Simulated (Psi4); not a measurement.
hexachlorodisiloxane (Cl6OSi2), singlet, at a GFN2-xTB geometry; Psi4 with R2SCAN/cc-pVDZ.

Here is a job for Psi4.
```
memory 2 GB

molecule {
0 1
Cl    2.25161787    0.11558785   -1.77772796
Si    1.56528168    0.36778438    0.07993072
Cl    2.56435863   -0.72295361    1.41720803
Cl    1.47891432    2.29790753    0.58709745
O     0.04941703   -0.20957542    0.10145374
Si   -1.55065934   -0.42979707   -0.04991088
Cl   -2.08761438    0.28356227   -1.83676581
Cl   -2.41439682    0.57475041    1.44354087
Cl   -1.82817662   -2.39916145    0.09418226
}

set {
  basis cc-pvdz
  scf_type cd
}

energy('r2scan')
print_variables()
```

The log (banner, timings and long lists left out):

```
   => Loading Basis Set <=

    Name: CC-PVDZ
    Role: ORBITAL
    Keyword: BASIS

         ---------------------------------------------------------
                                   SCF
               by Justin Turney, Rob Parrish, Andy Simmonett
                          and Daniel G. A. Smith
                              RKS Reference
         ---------------------------------------------------------

  ==> Geometry <==

    Molecular point group: c1
    Full point group: C1

    Geometry (in Angstrom), charge = 0, multiplicity = 1:

       Center              X                  Y                   Z               Mass
    ------------   -----------------  -----------------  -----------------  -----------------
         CL           2.251741329870     0.115064262349    -1.777474495137    34.968852682000
         SI           1.565405139870     0.367260792349     0.080184184863    27.976926534650
         CL           2.564482089870    -0.723477197651     1.417461494863    34.968852682000
         CL           1.479037779870     2.297383942349     0.587350914863    34.968852682000
         O            0.049540489870    -0.210099007651     0.101707204863    15.994914619570
         SI          -1.550535880130    -0.430320657651    -0.049657415137    27.976926534650
         CL          -2.087490920130     0.283038682349    -1.836512345137    34.968852682000
         CL          -2.414273360130     0.574226822349     1.443794334863    34.968852682000
         CL          -1.828053160130    -2.399685037651     0.094435724863    34.968852682000

  Running in c1 symmetry.

  Rotational constants: A =      0.02203  B =      0.01107  C =      0.01106 [cm^-1]
  Rotational constants: A =    660.37871  B =    331.97600  C =    331.63906 [MHz]
  Nuclear repulsion = 1360.865659632745064

  Charge       = 0
  Multiplicity = 1
  Electrons    = 138
  Nalpha       = 69
  Nbeta        = 69

  ==> Algorithm <==

  SCF Algorithm Type is CD.
  DIIS enabled.
  MOM disabled.
  Fractional occupation disabled.
  Guess Type is SAD.
  Energy threshold   = 1.00e-06
  Density threshold  = 1.00e-06
  Integral threshold = 1.00e-12

  ==> Primary Basis <==

  Basis Set: CC-PVDZ
    Blend: CC-PVDZ
    Number of shells: 70
    Number of basis functions: 158
    Number of Cartesian functions: 167
    Spherical Harmonics?: true
    Max angular momentum: 2

  ==> DFT Potential <==

   => LibXC <=

    Version 7.1.2
[...]
    Pruning alpha          =              1
    Radial Points          =             75
    Spherical Points       =            302
    Total Points           =         185555
    Total Blocks           =           1474
    Max Points             =            256
    Max Functions          =            158
    Weights Tolerance      =       1.00E-15

  ==> Integral Setup <==

Traceback (most recent call last):
  File "psi4", line 375, in <module>
  File "<string>", line 30, in <module>
  File "site-packages/psi4/driver/driver.py", line 533, in energy
  File "site-packages/psi4/driver/procrouting/proc.py", line 2760, in run_scf
  File "site-packages/psi4/driver/procrouting/proc.py", line 2047, in scf_helper
  File "site-packages/psi4/driver/procrouting/scf_proc/scf_iterator.py", line 82, in scf_compute_energy
  File "site-packages/psi4/driver/procrouting/scf_proc/scf_iterator.py", line 200, in scf_initialize
  File "site-packages/psi4/driver/procrouting/scf_proc/scf_iterator.py", line 128, in initialize_jk

RuntimeError:
Fatal Error: Disk algorithm for CD JK not implemented.
The most recent 5 function calls were:

psi::PsiException::PsiException(std::__cxx11::basic_string<char, std::char_traits<char>, std::allocator<char> >, char const*, int)
psi::CDJK::initialize_JK_disk()
psi::DiskDFJK::preiterations()

Printing out the relevant lines from the Psithon --> Python processed input file:
    Cl   -1.82817662   -2.39916145    0.09418226
    """)
    core.IO.set_default_namespace("")
    core.set_global_option("BASIS", "cc-pvdz")
    core.set_global_option("SCF_TYPE", "cd")
--> energy('r2scan')
    print_variables()

!----------------------------------------------------------------------------------!
!                                                                                  !
! Fatal Error: Disk algorithm for CD JK not implemented.                           !
! The most recent 5 function calls were:                                           !
! psi::PsiException::PsiException(std::__cxx11::basic_string<char,                 !
!     std::char_traits<char>, std::allocator<char> >, char const*, int)            !
! psi::CDJK::initialize_JK_disk()                                                  !
! psi::DiskDFJK::preiterations()                                                   !
!                                                                                  !
!----------------------------------------------------------------------------------!
```

The run stopped at the integral setup, before any SCF iteration, because it had too little memory. `scf_type cd` is a valid setting that works in most runs, but Psi4 keeps the Cholesky vectors in memory alone. The share of this job's 2 GB left for the integrals was too small, so it turned to a disk algorithm that does not exist for CD.
